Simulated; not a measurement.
Species: Cf III. Configuration: [Rn] 5f9.5 7s0.5 (fractional occupations, a model configuration). Calculated with a radial shooting solver on a logarithmic mesh with Libxc functionals: Dirac Kohn-Sham, PBE, spin-unpolarised, spherical densities, finite nucleus; open shells fill j = l - 1/2 first; Fermi nuclear charge, rms radius 5.84 fm (estimated from 0.836 A^(1/3) + 0.57 fm).

X-ray form factor f0, the Fourier transform of the density (f0(0) = 96):

sin(theta)/lambda (1/angstrom)  f0 (electrons)
0.05                                    94.961
0.1                                     92.115
0.15                                    88.069
0.2                                     83.432
0.25                                    78.656
0.3                                     74.035
0.4                                     65.809
0.5                                     59.067
0.6                                     53.523
0.8                                     44.859
1                                       38.357
1.25                                    32.109
1.5                                     27.089
2                                       19.679

Timing: the run behind this needed 0.19 s of wall time on one thread (processor not recorded).
